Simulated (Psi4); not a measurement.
Input for Psi4:
```
memory 2 GB

molecule {
0 1
Si    0.00085030    0.00527408    0.92381323
Cl    1.01602194    1.21319412   -0.38826774
Cl   -1.01672219   -1.21753748   -0.37251962
}

set {
  basis def2-svp
  scf_type pk
  puream true
  d_convergence 1e-8
  dft_radial_points 99
  dft_spherical_points 590
}

energy('blyp')
print_variables()
```

What does this run give for the total energy, number of basis functions, dipole moment, nuclear repulsion energy?


```yaml
total_energy: -1209.5648 Eh
number_of_basis_functions: 54
dipole_moment: 0.49 D
nuclear_repulsion_energy: 171.0085 Eh
```
